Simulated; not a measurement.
One start relaxed at several levels (unnamed code in 6-31G; correlated levels with the program's default frozen cores; the program runs unrestricted): B2H2, multiplicity 3.

```xyz
4

B     -0.7443     0.2410    -0.2614
B      0.7307     0.1952     0.2608
H     -1.7806    -0.2323    -0.6773
H      1.7942    -0.2040     0.6778
```
Charge 0, spin multiplicity 3.

FCI started from a stationary point reached with frozen-core CCSD(T)/6-31G. Bonds are judged by distance (1.2 times the sum of covalent radii, 1.32 for bridging hydrogen, 1.5 where pieces are held stiffly; atoms across a flat four-ring of two O, N, S or halogen bridges, and doubly bridged s-block atoms, are not joined).

The multiplicity alone is fixed; the levels may sit in different spatial states.

```
level    first stationary point  lowering from it (kcal/mol)  final structure  point group  B–B bonds (Å)  B–H bonds (Å)  lowest mode (cm⁻¹)  rough cost (core-s, shared machine)
-------  ----------------------  ---------------------------  ---------------  -----------  -------------  -------------  ------------------  -----------------------------------
HF                      minimum                          0.0       same bonds          D∞h          1.507          1.169                 614                                    5
r2SCAN                  minimum                          0.0       same bonds          D∞h          1.523          1.180                 542                                   10
MP2                     minimum                          0.0       same bonds          D∞h          1.528          1.182                 211                                    7
CCSD(T)                 minimum                          0.0       same bonds          D∞h          1.536          1.190                 206                                   20
FCI                     minimum                          0.0       same bonds          D∞h              ?              ?                   ?      3000 (from a pre-relaxed start)
```

Question: Estimate the withheld FCI entries.

Answer: 
- FCI, B–B bonds (Å): 1.537
- FCI, B–H bonds (Å): 1.191
- FCI, lowest mode (cm⁻¹): 201

No other multiplicity that converged ends lower.
HF, r2SCAN: At the end point <S²> = 2.01.
MP2, CCSD(T): At the end point <S²> of the reference = 2.01.
FCI: Full CI is exact only within this basis and frozen core, and gives the lowest state of the symmetry of its starting determinant.
